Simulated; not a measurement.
The numbers below are computed, except where a source is named.
Ra2+, 86 electrons, occupied as [Xe] 4f14 5d9.5 6s2 6p6 5f0.5 (fractional occupations, a model configuration). Code: a radial shooting solver on a logarithmic mesh with Libxc functionals. Model: Dirac Kohn-Sham, BLYP, spin-unpolarised, spherical densities, point nucleus; open shells are shared between the two j in proportion to 2j + 1.

Unscreened Slater integrals over Kohn-Sham orbitals (hartree). Large and small components are both included. Empty in this configuration: 7s1/2.

integral,value
"F0(5f7/2,5f7/2)",0.41600
"F2(5f7/2,5f7/2)",0.19103
"F4(5f7/2,5f7/2)",0.11953
"F6(5f7/2,5f7/2)",0.085958
"F0(5f7/2,5f5/2)",0.42358
"F2(5f7/2,5f5/2)",0.19483
"F4(5f7/2,5f5/2)",0.12200
"G2(5f7/2,5f5/2)",0.19469
"G4(5f7/2,5f5/2)",0.12194
"G6(5f7/2,5f5/2)",0.087736
"F0(5f7/2,6p3/2)",0.41714
"F2(5f7/2,6p3/2)",0.20009
"G2(5f7/2,6p3/2)",0.16506
"G4(5f7/2,6p3/2)",0.11475
"F0(5f7/2,6p1/2)",0.44385
"G4(5f7/2,6p1/2)",0.12646
"F0(5f7/2,7s1/2)",0.27072
"G3(5f7/2,7s1/2)",0.044144
"F0(5f5/2,5f5/2)",0.43152
"F2(5f5/2,5f5/2)",0.19900
"F4(5f5/2,5f5/2)",0.12476
"F0(5f5/2,6p3/2)",0.42401
"F2(5f5/2,6p3/2)",0.20267
"G2(5f5/2,6p3/2)",0.16537
"G4(5f5/2,6p3/2)",0.11537
"F0(5f5/2,6p1/2)",0.45210
"G2(5f5/2,6p1/2)",0.18593
"F0(5f5/2,7s1/2)",0.27262
"G3(5f5/2,7s1/2)",0.041648
"F0(6p3/2,6p3/2)",0.42621
"F2(6p3/2,6p3/2)",0.23293
"F0(6p3/2,6p1/2)",0.44978
"G2(6p3/2,6p1/2)",0.23493
"F0(6p3/2,7s1/2)",0.27470
"G1(6p3/2,7s1/2)",0.036094
"F0(6p1/2,6p1/2)",0.47962
"F0(6p1/2,7s1/2)",0.27951
"G1(6p1/2,7s1/2)",0.023531
"F0(7s1/2,7s1/2)",0.22955

Time and hardware: the calculation behind this needed 0.24 s (wall time) on one thread (processor not recorded).
